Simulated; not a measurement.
Isolated molecules relaxed with PBE0-D4/def2-TZVP; ΔE leaves out vibrations. CCSD(T)/CBS is the MP2 limit (def2-TZVPP, def2-QZVPP) plus CCSD(T) − MP2 in def2-TZVPP, frozen cores. This one scheme is used for every species. DFT in def2-TZVPP. Each species was taken in one conformer, which may not be the lowest.

Consider the ligand exchange at the Al–N bond: `CC[NH][AlH2]` + `BN` → `B[NH][AlH2]` + `CCN`.

Question: Is it downhill or uphill in electronic energy at CCSD(T)/CBS, and by how much? (An estimate is asked.)

Answer: Computed: Uphill: ΔE = +0.19 eV.

Question: What do these levels give: PBE-D4, ωB97X-V, ωB97M-V, CCSD/def2-SVP, SCS-MP2/def2-TZVPP, MP2/CBS(def2)? (An estimate is asked.)

Answer: Computed: PBE-D4 0.26, ωB97X-V 0.20, ωB97M-V 0.20, CCSD/def2-SVP 0.23, SCS-MP2/def2-TZVPP 0.19, MP2/CBS(def2) 0.19 eV.

Largest T1 diagnostic among the species: 0.012.

Leaving LDA and LC-ωPBE aside and taking each functional with its dispersion term where it has one, the values, not all of them listed here, spread over 0.08 eV, from PBE-QIDH to BLYP-D4. LDA lies +0.06 eV from PBE without D4. At CCSD(T), def2-SVP lies +0.06 eV from the extrapolated value and def2-TZVPP +0.00 eV. In def2-TZVPP, CCSD(T) changes the Hartree–Fock value by +0.08 eV (the triples alone add +0.01 eV) and MP2 changes it by +0.09 eV.

Wall times of runs on species here (6 to 12 atoms): CCSD(T)/def2-SVP single point (4 runs), 0.35 to 5.5 s each; PBE0-D4/def2-TZVP vibrational analysis (4 runs), 9 s to 3.7 min each. They ran on 2 threads of Arm Neoverse V1 or Arm Neoverse V2 (where recorded). Some hosts were shared, so the times are rough. The program was a development build.
